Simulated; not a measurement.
The gradient vanishes at this geometry of BFCl.

```xyz
3

B      0.0000     0.0000     0.2234
F      0.0000     0.0000     1.5172
Cl     0.0000     0.0000    -1.7405
```
Charge 0, spin multiplicity 2.

Is this stationary point a minimum or a saddle point for PBE/def2-TZVP, unrestricted as run? Give the evidence from the Hessian.

Saddle of order 2, 1105i, 1105i cm⁻¹. Harmonic wavenumbers (cm⁻¹): 1105i, 1105i, 322, 1224. The lowest imaginary mode moves mainly B1. Stepping along it and relaxing lowers the energy by 42.1 kcal/mol: the bonds are kept, in a shape that is bent, 123° (that point against this one: B–Cl 1.75 against 1.96 Å; sorted bond angles differing by up to 57°, perhaps another electronic state), and the point group is then Cs (minimum). At the final point <S²> = 0.75.
